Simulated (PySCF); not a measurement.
Constitutional and geometric isomers with formula C2H4BN. Isolated molecules, 0 K electronic values unless said otherwise. One relaxed conformer stands for each flexible species; it need not be the lowest. Strings in code marks are SMILES.

The HOMO from two functionals at the same geometries (CAM-B3LYP-D3(BJ)/def2-TZVP), both in PySCF: PBE-D3(BJ)/def2-TZVP and TPSSh-D3(BJ)/def2-TZVP. 

```json
[
 {"species": "`CBC#N`", "TPSSh-D3(BJ)/def2-TZVP (eV)": "-8.72"},
 {"species": "`C(=BC)=N`", "TPSSh-D3(BJ)/def2-TZVP (eV)": "-4.79"},
 {"species": "`[H]/B=C/N=C`", "TPSSh-D3(BJ)/def2-TZVP (eV)": "-5.83"},
 {"species": "`C(N=B)=C`", "TPSSh-D3(BJ)/def2-TZVP (eV)": "-6.22"}
]
```

**Question.** What does PBE-D3(BJ)/def2-TZVP give for each?

**Answer.** 
- `CBC#N`: -8.09
- `C(=BC)=N`: -4.30
- `[H]/B=C/N=C`: -5.50
- `C(N=B)=C`: -5.86
Over these rows, drawn at random from the members with no instability flagged (it was tested for open shells, ions and some series alone), PBE minus TPSSh-D3(BJ): mean +0.45 eV, from +0.33 eV to +0.62 eV.
